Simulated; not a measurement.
CHClFNSi (`FC1=N[SiH]1Cl`). The species carries charge 0 and has multiplicity 1.

```xyz
6

F     1.4565   -1.5042    1.0922
C     0.5815   -0.8008    0.4164
N    -0.5189   -1.1911   -0.0829
Si   -0.2420    0.5390   -0.3639
Cl   -1.3326    1.9098    0.6480
H     0.0554    1.0473   -1.7099
```

Task: List the harmonic frequencies (cm⁻¹, unscaled) at PBE0-D4/def2-TZVP. (Best estimate.)

Result: the program gave: 141, 229, 375, 447, 550, 598, 732, 786, 832, 1320, 1678, 2305.

Task: Is this a minimum?

Result: Yes, all 12 modes are real.

Task: Give the ideal-gas thermochemistry at 298.15 K and 1 bar (rigid rotor, harmonic oscillator; point group C1, symmetry number 1).

Result: Zero-point energy 59.8 kJ/mol; H(298) − E = 76.0 kJ/mol; entropy 314.9 J/(mol·K), of which translation 167.4, rotation 112.9, vibration 34.5; G(298) − E = -17.9 kJ/mol.

Task: And at 400, 500, 600, 800 and 1000 K?

Result: 
```csv
T (K),H − E (kJ/mol),S (J/mol/K),G − E (kJ/mol)
400,84.7,339.9,-51.3
500,94.2,361.1,-86.4
600,104.4,379.7,-123.4
800,126.4,411.3,-202.6
1000,149.7,437.3,-287.6
```

Task: Rotational constants (cm⁻¹)?

Result: 0.3129, 0.05527, 0.05168.

Wall-clock times of runs on this molecule (6 atoms): PBE0-D4/def2-TZVP relaxation, 38 s; PBE0-D4/def2-TZVP vibrational analysis, 2 min. They ran on 2 threads of Arm Neoverse V1. The hosts were shared with other jobs. The program was a development build.
